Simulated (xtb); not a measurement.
xtb input:

```bash
xtb mol.xyz --gfn 1 --opt tight --chrg 0 --uhf 6
```
mol.xyz:
```
2

Mn    -0.00000000    -0.00000000    -0.48685276
F      0.00000000     0.00000000     1.35236876
```

### Question
Which total energy does the run end on?

### Answer
-7.25599 Eh (GFN1-xTB).
